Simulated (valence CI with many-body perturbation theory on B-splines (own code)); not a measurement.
**Cn XCIX in brief**

Method: valence CI with perturbative core correlation (CI+MBPT): four valence electrons over a frozen Dirac-Fock core [Ne], radial functions for each j: 11 s, 11 p, 9 d, 7 f, 5 g, 2 h, 1 i, with the one-electron correlation potential Σ1, the two-electron term Σ2, the three-electron term Σ3, Breit, model QED; selected CI, second order for the rest (own B-spline code, finite nucleus).

No measured spectrum was set against this ion. As an estimate, large intervals hold to a few tenths of a per cent, small ones and those within an open d or f shell to about a per cent. The start configuration was taken from a lighter ion of the sequence.

Levels are named by their leading jj configuration (3d3/2^4 stands for four electrons in 3d with j = 3/2), which in mixed levels can hold well under half, so a name can repeat and another be missing.

Rates and lifetimes use the calculated energies. Strong lines usually hold to 10 to 20 %, long lifetimes can be off by a factor of two.

Question: What is the ground level?

Answer: (3s^2 3p1/2^2) J=0, composition 67 % 3s²3p² ³P + 33 % 3s²3p² ¹S.

Question: Name the longest-lived excited levels whose lifetime is computed, and their main decay.

Answer: (3s^2 3p1/2 3p3/2) J=2 at 2995.4 eV lives 51.2 ps, mostly by E2 to (3s^2 3p1/2^2) J=0; (3s^2 3p1/2 3d3/2) J=2 at 3355.5 eV lives 30.2 ps, mostly by E1 to (3s^2 3p1/2 3p3/2) J=2.

Question: Where does the other parity begin?

Answer: At (3s 3p1/2^2 3p3/2) J=2, 3313.4 eV.

Question: How well does LS coupling describe the low levels?

Answer: Among the lowest 20 levels the leading LS term, summed over configurations, holds 58 % on average. For single configurations the figures are 54 % in LS and 91 % in jj coupling. Terms mix most in the J = 2 level at 4294.6 eV, where the leading one holds 27 %.

Question: What are the static dipole polarisabilities of the lowest levels?

Answer: (3s^2 3p1/2^2) J=0 0.000145 bohr³, of which the core gives 6.23e-06.

Timing: the run behind this took 3.1 min (wall time) on one thread of Arm Neoverse V2. The host was shared, so the time is rough.
